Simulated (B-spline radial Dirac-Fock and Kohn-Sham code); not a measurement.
# Rn²⁺: eigenvalues, ΔSCF and the reference

System: radon as Rn²⁺, [Xe] 4f14 5d10 6s2 6p4.

The density-functional columns are spherical, spin-unpolarised Dirac-Kohn-Sham results without Breit or QED terms: −ε is minus the orbital energy of the initial state and ΔSCF the difference of two total energies. The reference in the last column comes from relaxed Dirac-Fock hole states (ΔSCF) with Breit and QED corrections and a finite nucleus. All numbers are from a B-spline atomic structure program, in eV; a selection of levels is shown. For the 1s level of heavy atoms much of the gap between ΔSCF and the reference is the Breit and QED part, -581.7 eV here; for other levels the error of the functional can be larger.

```csv
level,LDA −ε,LDA ΔSCF,PBE −ε,PBE ΔSCF,Dirac-Fock
K (1s),98300.7,98992.5,98375.3,99069.8,98419.8
L1 (2s),17902.5,18034.2,17914.2,18045.5,18083.0
L2 (2p1/2),17240.5,17411.8,17246.2,17417.3,17358.1
L3 (2p3/2),14492.9,14631.2,14495.7,14633.8,14639.2
M1 (3s),4404.7,4445.0,4407.8,4448.0,4511.0
M2 (3p1/2),4101.2,4144.8,4102.5,4146.0,4185.6
M3 (3p3/2),3479.9,3518.2,3480.5,3518.6,3564.7
M4 (3d3/2),2981.5,3027.6,2981.3,3027.3,3042.5
M5 (3d5/2),2851.3,2895.5,2851.0,2895.2,2914.6
N1 (4s),1064.2,1083.1,1065.8,1084.6,1126.4
N2 (4p1/2),930.0,948.9,930.8,949.7,982.7
N3 (4p3/2),773.6,791.2,774.4,791.9,825.3
N4 (4d3/2),555.0,572.5,555.1,572.6,592.9
N5 (4d5/2),525.8,542.9,525.9,543.1,563.6
N6 (4f5/2),240.1,257.3,239.7,256.9,257.8
N7 (4f7/2),233.0,250.1,232.6,249.7,251.0
O1 (5s),220.7,231.1,220.5,230.8,243.5
O2 (5p1/2),171.9,181.9,171.5,181.5,189.5
O4 (5d3/2),68.63,76.96,68.45,76.77,76.46
O5 (5d5/2),64.16,72.31,64.01,72.15,72.01
P1 (6s),40.67,46.36,40.33,45.99,46.01
"P2,3 (6p)",25.49,30.30,25.23,30.01,29.12
```

Q: Order the estimates of the K (1s) level by their distance from the Dirac-Fock value, nearest first.
A. LDA ΔSCF
B. PBE ΔSCF
C. PBE −ε
D. LDA −ε

A: C (44.4 eV), D (119.1 eV), A (572.8 eV), B (650.0 eV).

An eigenvalue near the reference for a deep level is a cancellation of errors: it lacks relaxation, carries self-interaction and omits Breit and QED terms.

Values without a named source are computed, but for edge energies of neutral atoms, which are taken from tables.
